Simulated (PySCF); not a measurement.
**Löwdin shares of the frontier orbitals**

Compound: C₆H₆BN₃O₂S.
Numbering: `[NH2:1][C:2](=[O:3])[N:4]1[N:5]=[CH:6][c:7]2[cH:8][cH:9][s:10][c:11]2[B:12]1[OH:13]` (hydrogens: H14, H15 on N1; H16 on C6; H17 on C8; H18 on C9; H19 on O13)

Method used: TDDFT CAM-B3LYP/def2-SVPD, vertical, gas phase, core orbitals frozen in the response (PySCF). Isolated species at its PBE0-D3(BJ)/def2-SVP geometry (one conformer only). Torsions of this conformer, `[NH2:1][C:2](=[O:3])[N:4]1[N:5]=[CH:6][c:7]2[cH:8][cH:9][s:10][c:11]2[B:12]1[OH:13]`: N1–C2–N4–N5 0°, H–N1–C2–O3 180°, H–N1–C2–O3 -1°, H–O13–B12–C11 180°.

Frontier orbitals with the atoms that hold most of them (Löwdin shares over 4%, at most four atoms; ? is withheld):

```
orbital  ε (eV)                            atoms
 HOMO-3   -9.70  N1 19%, N4 17%, S10 14%, C7 11%
 HOMO-2   -9.47   O3 31%, N5 21%, O13 12%, N4 8%
 HOMO-1   -8.69                                ?
   HOMO   -8.19  S10 19%, N5 16%, N4 12%, C7 10%
   LUMO       ?                                ?
 LUMO+1    0.53   C9 22%, C8 17%, N5 14%, C6 14%
 LUMO+2    0.93  B12 30%, S10 13%, C6 10%, C2 8%
```

Give the leading atoms of the HOMO-1.

C9 (bonded to C, S and H) 25%; C8 (bonded to 2 C and H) 23%; C11 (bonded to B, C and S) 21%; S10 (bonded to 2 C) 11%. By element: carbon 69% or more, sulfur 11%.

Which atoms hold the LUMO, and with what shares?

C11 (bonded to B, C and S) 18%; S10 (bonded to 2 C) 14%; N5 (bonded to C and N) 13%; C7 (bonded to 3 C) 12%. By element: carbon 29% or more, sulfur 14%, nitrogen 13% or more.

What is the LUMO energy, and the HOMO–LUMO gap?

ε(LUMO) = -0.71 eV; the gap is 7.48 eV (0.2749 hartree).

The HOMO–LUMO gap is 7.48 eV. Where does the response calculation put the lowest singlet, and from which orbitals?

S1 is at 4.79 eV (f = 0.215), 2.70 eV below the gap, made of HOMO→LUMO (95%). Without the coupling terms of the response equations the lowest excitation would equal the gap.

Give energy, strength and leading configuration of S1, S2, S3, S4 and S7, and follow the Löwdin shares of the leading atoms from the occupied to the empty orbital.

- S1 (4.79 eV, f 0.215), HOMO→LUMO (95%): S10 19% → 14%, N5 16% → 13%, C11 at most 10% → 18%
- S2 (5.13 eV, f 0.050), HOMO-1→LUMO (85%): C9 25% → at most 12%, C8 23% → at most 12%, C11 21% → 18%, S10 11% → 14%
- S3 (5.30 eV, f 0.0014), HOMO-2→LUMO (75%): O3 31% → at most 12%, N5 21% → 13%, C11 at most 9% → 18%, S10 at most 9% → 14%
- S4 (6.00 eV, f 0.383), HOMO→LUMO+1 (82%): S10 19% → at most 15%, N5 16% → 14%, C9 at most 10% → 22%, C8 at most 10% → 17%
- S7 (6.46 eV, f 0.153), HOMO-1→LUMO+1 (84%): C9 25% → 22%, C8 23% → 17%

Timing: the TDDFT CAM-B3LYP/def2-SVPD run behind this (19 atoms in its input) took 3.7 min of wall time on one thread of Intel Xeon 6975P-C, with a peak memory of 1.9 GiB. The host was shared, so the time is rough.
